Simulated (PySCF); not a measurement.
## Spinor energies of Rf²⁺ (rutherfordium, charge +2)

Start: [Rn] 5f14 7s2. Calculated with PySCF 2.14 in dyall-v2z: generalised Hartree-Fock with the X2C-1e Hamiltonian and a Gaussian nucleus; one run each with spin-orbit coupling (SO) switched off, then screened by Boettger's factors.

| spinor shell | electrons | ε, spin-free (eV) | ε, screened SO (eV) | weight of nominal j (screened SO) | rms radius, screened SO (bohr) |
| --- | --- | --- | --- | --- | --- |
| 1s1/2 | 2 | -157967.1 | -157785.0 | 1.000 | 0.0125 |
| 2s1/2 | 2 | -31249.6 | -31190.9 | 1.000 | 0.0508 |
| 2p1/2 | 2 | -24748.6 | -30196.7 | 1.000 | 0.0420 |
| 2p3/2 | 4 | -24748.6 | -23020.0 | 1.000 | 0.0532 |
| 3s1/2 | 2 | -8304.8 | -8285.5 | 1.000 | 0.130 |
| 3p1/2 | 2 | -6533.1 | -7827.8 | 1.000 | 0.123 |
| 3p3/2 | 4 | -6533.1 | -6106.1 | 1.000 | 0.145 |
| 3d3/2 | 4 | -5225.0 | -5412.3 | 1.000 | 0.125 |
| 3d5/2 | 6 | -5225.0 | -5089.6 | 1.000 | 0.131 |
| 4s1/2 | 2 | -2330.0 | -2323.6 | 1.000 | 0.278 |
| 4p1/2 | 2 | -1747.4 | -2107.4 | 1.000 | 0.276 |
| 4p3/2 | 4 | -1747.4 | -1626.3 | 1.000 | 0.316 |
| 4d3/2 | 4 | -1242.2 | -1291.2 | 1.000 | 0.311 |
| 4d5/2 | 6 | -1242.2 | -1205.8 | 1.000 | 0.322 |
| 4f5/2 | 6 | -751.46 | -762.18 | 1.000 | 0.304 |
| 4f7/2 | 8 | -751.46 | -738.28 | 1.000 | 0.308 |
| 5s1/2 | 2 | -585.64 | -583.82 | 1.000 | 0.561 |
| 5p1/2 | 2 | -395.07 | -490.47 | 1.000 | 0.577 |
| 5p3/2 | 4 | -395.07 | -362.93 | 1.000 | 0.662 |
| 5d3/2 | 4 | -214.43 | -225.58 | 1.000 | 0.722 |
| 5d5/2 | 6 | -214.43 | -205.91 | 1.000 | 0.751 |
| 6s1/2 | 2 | -110.01 | -109.82 | 1.000 | 1.22 |
| 6p1/2 | 2 | -60.051 | -77.671 | 1.000 | 1.33 |
| 6p3/2 | 4 | -60.051 | -54.613 | 1.000 | 1.61 |
| 5f5/2 | 6 | -46.865 | -48.306 | 1.000 | 0.994 |
| 5f7/2 | 8 | -46.865 | -44.946 | 1.000 | 1.03 |
| 7s1/2 | 2 | -22.313 | -22.356 | 1.000 | 3.10 |

```json
{"quantity": "E (hartree)", "spin-free": "-38455.74938", "screened SO": "-38663.84665"}
{"quantity": "M_J", "spin-free": "0", "screened SO": "0"}
{"quantity": "⟨J²⟩", "spin-free": "0.000", "screened SO": "0.000"}
{"quantity": "⟨L²⟩", "spin-free": "0.000", "screened SO": "0.779"}
{"quantity": "⟨S²⟩", "spin-free": "0.000", "screened SO": "0.779"}
```

Breit and QED terms are absent; they matter most for the inner s and p1/2 levels.

Densities and radii are taken from the X2C orbitals without a picture-change correction, which distorts them close to the nucleus.

Without spin-orbit coupling the j labels of p, d and f shells carry no meaning; the spin-free column gives the mean over the occupied spinors of each nl shell.

Of two timed runs behind this, the shorter needed 39 s of wall time and the longer 67 s, on 8 threads of Arm Neoverse V1. The hosts were shared with other jobs. Work shared with other runs, such as the integrals, isn't counted.
